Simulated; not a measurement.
```yaml
crystal:
  periodic: [false, false, false]
  atoms:
    - {symbol: Ca, position_ang: [-1.106330, -1.099011, -3.355806]}
    - {symbol: O, position_ang: [-1.127853, -1.122440, -1.145495]}
    - {symbol: Ca, position_ang: [-1.180338, -1.176908, 1.123197]}
    - {symbol: O, position_ang: [-1.048944, -1.048150, 3.341830]}
    - {symbol: O, position_ang: [-1.051820, 1.052186, -3.339668]}
    - {symbol: Ca, position_ang: [-1.178177, 1.181331, -1.120788]}
    - {symbol: O, position_ang: [-1.121214, 1.126702, 1.147782]}
    - {symbol: Ca, position_ang: [-1.095295, 1.103200, 3.358004]}
    - {symbol: O, position_ang: [1.045075, -1.052650, -3.341666]}
    - {symbol: Ca, position_ang: [1.175796, -1.181592, -1.122985]}
    - {symbol: O, position_ang: [1.123477, -1.126550, 1.145652]}
    - {symbol: Ca, position_ang: [1.102253, -1.102680, 3.355877]}
    - {symbol: Ca, position_ang: [1.099547, 1.098549, -3.358095]}
    - {symbol: O, position_ang: [1.125387, 1.122241, -1.147923]}
    - {symbol: Ca, position_ang: [1.182603, 1.177095, 1.120570]}
    - {symbol: O, position_ang: [1.055843, 1.048675, 3.339525]}
basis:
  gaussian: {orbitals: def2-SVPD, fitting: {mean_field: def2-universal-jkfit}}
hamiltonian: {xc: {name: CAM-B3LYP}, dispersion: d4}
scf: {omitted_lower_state_checks: [starts]}
output: {forces: true}
```

```sh
$ dft run in.yaml --threads 4 --pin off --events-out ev --progress --plain --max-ram 6963MiB
```

Question: Does this run fit into the memory that it is given?

Answer: No. It has 400 basis functions, and the program plans for 8 GiB where 7 GiB are given.

The run behind this (16 atoms in its input) lasted 4.9 s of wall time on 4 threads of AMD EPYC 7B13. The host was shared, so the time is rough. The program was a development build.
